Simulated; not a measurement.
The numbers below are computed, except where a source is named.
Species: Lr4+. Configuration: [Rn] 5f13. Level of theory: Dirac Kohn-Sham, PBE, spin-unpolarised, spherical densities, finite nucleus; open shells fill j = l - 1/2 first; Fermi nuclear charge, rms radius 5.95 fm (estimated from 0.836 A^(1/3) + 0.57 fm) (a radial shooting solver on a logarithmic mesh with Libxc functionals).

Normalised radial functions P(r) = r R(r) (large component), r in bohr:

r,5d3/2,5f7/2
0.0008721,0.0001,0.0000
0.001007,0.0002,0.0000
0.001163,0.0002,0.0000
0.001354,0.0003,0.0000
0.001564,0.0004,0.0000
0.001806,0.0005,0.0000
0.002086,0.0007,0.0000
0.002428,0.0010,0.0000
0.002804,0.0014,0.0000
0.003239,0.0019,0.0000
0.00374,0.0027,0.0000
0.004354,0.0037,0.0000
0.005029,0.0052,0.0000
0.005807,0.0072,0.0000
0.006707,0.0100,0.0001
0.007808,0.0141,0.0001
0.009017,0.0196,0.0002
0.01041,0.0271,0.0003
0.01203,0.0373,0.0005
0.01389,0.0513,0.0008
0.01617,0.0711,0.0014
0.01867,0.0962,0.0024
0.02157,0.1287,0.0039
0.02491,0.1700,0.0064
0.029,0.2241,0.0106
0.03349,0.2854,0.0168
0.03867,0.3549,0.0263
0.04466,0.4289,0.0405
0.05199,0.5040,0.0626
0.06005,0.5608,0.0924
0.06935,0.5886,0.1331
0.08009,0.5703,0.1865
0.09324,0.4827,0.2574
0.1077,0.3241,0.3363
0.1244,0.0944,0.4215
0.1436,-0.1853,0.5034
0.1672,-0.4870,0.5702
0.1931,-0.7152,0.5963
0.223,-0.8197,0.5674
0.2575,-0.7485,0.4686
0.2974,-0.4849,0.2945
0.3462,-0.0343,0.0379
0.3999,0.4718,-0.2500
0.4618,0.9447,-0.5452
0.5333,1.2822,-0.8067
0.6209,1.4224,-1.0053
0.717,1.3491,-1.0976
0.8281,1.1295,-1.0958
0.9564,0.8428,-1.0161
1.113,0.5481,-0.8756
1.286,0.3244,-0.7165
1.485,0.1702,-0.5542
1.715,0.0784,-0.4046
1.996,0.0295,-0.2710
2.306,0.0098,-0.1725
2.663,0.0027,-0.1014
3.075,0.0006,-0.0541
3.58,0.0001,-0.0245
4.135,0.0000,-0.0100
4.775,0.0000,-0.0035

5d3/2: eigenvalue -211.84 eV, 2 radial nodes at r = 0.131, 0.350 bohr, <r> = 0.685 bohr, 90 % of the charge inside 0.993 bohr. 5f7/2: eigenvalue -53.376 eV, 1 radial node at r = 0.353 bohr, <r> = 0.968 bohr, 90 % of the charge inside 1.52 bohr.

Time and hardware: the run behind this needed 0.22 s (wall time) on one thread (processor not recorded).
